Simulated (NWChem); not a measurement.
```tsv
	SMILES	formula	geometry optimised at
A	[OH][Cd][F]	CdHOF	PBE0/def2-SVP
B	S[Te]I	HTeSI	PBE0/def2-SVP
C	[OH][Zn][F]	ZnHOF	PBE0/def2-SVP
D	F[Se]O	HSeOF	PBE0/def2-SVP
```

Q: Rank by static isotropic polarisability, lowest first, as NWChem gives it at CAM-B3LYP/def2-SVPD; def2 core potentials past Kr. Flexible species stand in one conformer each, which need not be the lowest.

A: C (25.2 bohr³), A (31.3 bohr³), D (33.4 bohr³), B (102.9 bohr³)
